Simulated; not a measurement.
The numbers below are computed, except where a source is named.
Question: Isoelectronic series with 16 electrons, each ion in its NIST ground configuration. Level of theory: scalar-relativistic Kohn-Sham, BLYP, spin-polarised, spherical densities, finite nucleus; open shells are filled with parallel spins first (spin-orbit coupling, left out, can overturn this in heavy ions); Fermi nuclear charge, rms radius of each element as measured or else 0.836 A^(1/3) + 0.57 fm (a radial shooting solver on a logarithmic mesh with Libxc functionals). Total energies (hartree) and mean radii <r> (bohr):

ion,configuration,E (hartree),3p down,3p up,3s down
La41+,[Ne] 3s2 3p4,-7016.9146,0.2521,0.2519,0.2594
Pr43+,[Ne] 3s2 3p4,-7569.4169,0.2417,0.2415,0.2484
Pm45+,[Ne] 3s2 3p4,-8145.6025,0.2320,0.2318,0.2383
Eu47+,[Ne] 3s2 3p4,-8745.8976,0.2230,0.2228,0.2288
Tb49+,[Ne] 3s2 3p4,-9370.8512,0.2147,0.2145,0.2200
Ho51+,[Ne] 3s2 3p4,-10020.8532,0.2069,0.2067,0.2117
Tm53+,[Ne] 3s2 3p4,-10696.5489,0.1996,0.1994,0.2039
Lu55+,[Ne] 3s2 3p4,-11398.4089,0.1928,0.1926,0.1966
Ta57+,[Ne] 3s2 3p4,-12127.2130,0.1863,0.1862,0.1897
Re59+,[Ne] 3s2 3p4,-12883.5178,0.1803,0.1802,0.1832
Ir61+,[Ne] 3s2 3p4,-13668.0475,0.1746,0.1745,0.1770
Au63+,[Ne] 3s2 3p4,-14481.5803,0.1692,0.1691,0.1711
Tl65+,[Ne] 3s2 3p4,-15324.9365,0.1641,0.1640,0.1655
Bi67+,[Ne] 3s2 3p4,-16199.0006,0.1593,0.1592,0.1602
At69+,[Ne] 3s2 3p4,-17104.8023,0.1547,0.1546,0.1551
Fr71+,[Ne] 3s2 3p4,-18042.9701,0.1503,0.1502,0.1503
Ac73+,[Ne] 3s2 3p4,-19015.4501,0.1461,0.1461,0.1456
Pa75+,[Ne] 3s2 3p4,-20022.8562,0.1422,0.1421,0.1411
Am79+,[Ne] 3s2 3p4,-22147.4942,0.1347,0.1347,0.1327

Estimate the row of Np77+ ([Ne] 3s2 3p4).

Answer: E (hartree) -21066.6007; 3p down 0.1384; 3p up 0.1383; 3s down 0.1368.

Timing: 20 timed runs behind this needed 0.14 to 0.15 s of wall time each (median 0.14 s), on one thread (processor not recorded).
